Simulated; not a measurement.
The gradient vanishes at this geometry of Se2H2 (point group C2v).

```xyz
4

Se     0.0000     0.0000    -0.1107
Se     0.0000     0.0000     2.1848
H      1.1510     0.0000    -1.0370
H     -1.1510     0.0000    -1.0370
```
Charge 0, spin multiplicity 1.

Q: Minimum or saddle, according to PBE-D3(BJ)/def2-TZVP, restricted?

A: First-order saddle, 931i cm⁻¹. Vibrational wavenumbers (cm⁻¹): 931i, 281, 430, 1027, 2299, 2317. The lowest imaginary mode moves mainly H4, H3. Stepping along it and relaxing lowers the energy by 123.2 kJ/mol: the network is kept, and the end is three-dimensional, 3 bonds (1 Se with 1 neighbour, 1 Se with 3 neighbours), SMILES [Se-][SeH2+] (that point against this one: H–Se 1.52 against 1.48 Å; sorted bond angles differing by up to 22°), and the point group is then Cs (minimum). The finite-difference Hessian keeps the D3 coordination weights fixed. Another start of this set ends 105.9 kJ/mol lower than the final point ([SeH][SeH]; C2).
